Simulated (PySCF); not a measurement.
**Excited states of At(7+) (astatine, charge +7)**

Ground state [Xe] 4f14 5d10, ¹S. Computed with PySCF 2.14 in aug-cc-pVTZ-PP with one added diffuse shell each of d, f type with ECP60MDF (6s5p5d3f, 67 functions), with a scalar-relativistic core potential. Vertical excitation energies in eV without spin-orbit coupling; excited terms of each kind are numbered among those the solver found. Frozen: 5s2 5p6.

| term | leading excitation | EOM-EE-CCSD |
| --- | --- | --- |
| 1 3D | 5d → s | 31.192 |
| 1 1D | 5d → s | 32.331 |
| 1 3P° | 5d → p | 49.291 |
| 1 3F° | 5d → p | 50.024 |
| 1 1F° | 5d → p | 50.558 |
| 1 1D° | 5d → p | 51.295 |
| 1 1P° | 5d → p | 51.322 |
| 1 3D° | 5d → p | 51.341 |
| 1 3G | 5d → d | 71.682 |
| 1 1G | 5d → d | 72.012 |

The spin-orbit splitting of the hole, absent here, rivals or exceeds the spacing of these terms, so the LS terms are model states.

The solver can miss terms.

The PySCF run behind this took 78 s of wall time on one thread of Intel Xeon Platinum 8488C. The host was shared, so the time is rough.
